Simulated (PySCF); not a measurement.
# Worked example: oscillator strength and radiative lifetime

In(Cl)2(Me)(SH2) (CH₅Cl₂InS), SMILES S.[Cl][In]([CH3])[Cl] (of its parts, which are bonded in the computed structure), neutral, multiplicity 1.

The structure is a stationary point at B3LYP-D3(BJ)/def2-SVP. The structure was generated by enumeration; whether it is a known compound was not checked. The def2 effective core potentials stand for the cores of In; spin–orbit coupling is left out.

TDA-PBE/def2-SVPD in PySCF puts the first singlet state with f over 0.02 at 4.85 eV (vertical), with the transition dipole (-0.064, 0.454, -0.023) in atomic units.

### Question
Find the oscillator strength, the wavelength and the radiative lifetime that this transition would have in vacuum if emission retraced absorption.

### Answer

|μ|² = 0.2107 au, so |μ| = 1.17 D. ΔE = 4.85/27.211 = 0.1782 hartree. f = (2/3) ΔE |μ|² = 0.025 (the program prints 0.025).
λ = 1239.84/4.85 = 256 nm; ν = 39118 cm⁻¹.
Einstein's coefficient A = 0.6670 ν² f s⁻¹ (ν in cm⁻¹) = 2.6e7 s⁻¹, so τ = 1/A = 39 ns. This state is S1. The figure is the radiative limit of this one transition; relaxation, internal conversion, crossing to triplets and a medium change what is measured.
